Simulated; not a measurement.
The numbers below are computed, except where a source is named.
Ionisation of the mendelevium ion Md+, [Rn] 5f13 7s1, to Md2+, [Rn] 5f13, under several functionals. Dirac Kohn-Sham, spin-unpolarised, spherical densities, finite nucleus; open shells fill j = l - 1/2 first; a radial shooting solver on a logarithmic mesh with Libxc functionals.

| functional | E(Md+) (hartree) | Exc (hartree) | IE (eV) | -e(HOMO) (eV) | <r> HOMO (bohr) | IE error (eV) |
|---|---|---|---|---|---|---|
| exchange-only LDA | -35782.7135 | -543.3868 | 12.083 | 9.035 | 3.486 | -0.317 |
| LDA (Slater exchange, Perdew-Wang correlation) | -35793.6414 | -554.4209 | 13.032 | 9.986 | 3.417 | +0.632 |
| LDA (Slater exchange, VWN5 correlation) | -35793.6832 | -554.4633 | 13.032 | 9.985 | 3.416 | +0.632 |
| HCTH/407 | -35828.1601 | -589.6201 | 12.885 | 9.630 | 3.530 | +0.485 |
| XLYP | -35814.0066 | -574.9452 | 12.993 | 9.780 | 3.461 | +0.593 |

NIST Atomic Spectra Database: 12.4 eV (semi-empirical). Closest: exchange-only LDA. The Delta-SCF values span 0.95 eV, the total energies 45.45 hartree. The highest occupied level is 7s1/2. Spin polarisation and multiplet splitting are left out, so open shells lie too high by an amount that depends on their filling.

Beside tabulated values, note that spin-unpolarised runs miss the spin-polarisation part of the exchange energy of open shells.

Run times: 10 timed runs behind this took 0.22 to 0.32 s of wall time each (median 0.25 s), on one thread (processor not recorded).
